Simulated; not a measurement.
Compounds of Ge with 4 ligands, in which CH3 is traded for H. Quantity: electronic atomisation energy to ground-state atoms, in kcal/mol. No value on the same footing is at hand for n(H) = 1. Structures are relaxed separately at B3LYP-D3(BJ)/def2-TZVP. Correlated levels leave the core frozen unless marked. Open shells are spin-unrestricted. Spin-orbit coupling is left out. The frozen core is the preceding noble-gas configuration, with the filled d and f shells of earlier blocks. Non-relativistic. CBS marks a two-point X^-3 extrapolation of the correlation energy; Hartree-Fock from the larger set. The first level has limits of its own: it lacks core correlation, which all-electron functionals hold.

```json
[
 {"n(H)": "0", "species (SMILES)": "[CH3][Ge]([CH3])([CH3])[CH3]", "CCSD(T)/CBS(cc-pVTZ,cc-pVQZ)": "1500.8", "PBE/def2-TZVPD": "1506.8", "PBE0-D4/def2-TZVPD (unnamed code + dftd4)": "1504.1"},
 {"n(H)": "2", "species (SMILES)": "[CH3][GeH2][CH3]", "CCSD(T)/CBS(cc-pVTZ,cc-pVQZ)": "897.5", "PBE/def2-TZVPD": "896.7", "PBE0-D4/def2-TZVPD (unnamed code + dftd4)": "895.9"},
 {"n(H)": "3", "species (SMILES)": "[CH3][GeH3]", "CCSD(T)/CBS(cc-pVTZ,cc-pVQZ)": "?", "PBE/def2-TZVPD": "?", "PBE0-D4/def2-TZVPD (unnamed code + dftd4)": "?"},
 {"n(H)": "4", "species (SMILES)": "[GeH4] (GeH4)", "CCSD(T)/CBS(cc-pVTZ,cc-pVQZ)": "295.7", "PBE/def2-TZVPD": "287.0", "PBE0-D4/def2-TZVPD (unnamed code + dftd4)": "289.0"}
]
```

Task: Fit a straight line through the known rows at each level by least squares, predict the withheld row (n(H) = 3), and compare with the run.

Result: 
- The known rows have mean n(H) = 2 and Σ(n(H) - mean)² = 8.
- CCSD(T)/CBS(cc-pVTZ,cc-pVQZ): mean 898.000, Σ(n(H) - mean)(y - mean) = -2410.200, slope -301.275 kcal/mol a step; the line gives 898.000 + (-301.275)×(3 - 2) = 596.7; the run gives 596.4, -0.3 from the line, whose largest residual on the known rows is 0.5.
- PBE/def2-TZVPD: mean 896.833, Σ(n(H) - mean)(y - mean) = -2439.600, slope -304.950 kcal/mol a step; the line gives 896.833 + (-304.950)×(3 - 2) = 591.9; the run gives 591.8, -0.1 from the line, whose largest residual on the known rows is 0.1.
- PBE0-D4/def2-TZVPD: mean 896.333, Σ(n(H) - mean)(y - mean) = -2430.200, slope -303.775 kcal/mol a step; the line gives 896.333 + (-303.775)×(3 - 2) = 592.6; the run gives 592.3, -0.3 from the line, whose largest residual on the known rows is 0.4.
- PBE minus the first level along the series: +6.0, -0.8, -4.6, -8.7 kcal/mol.
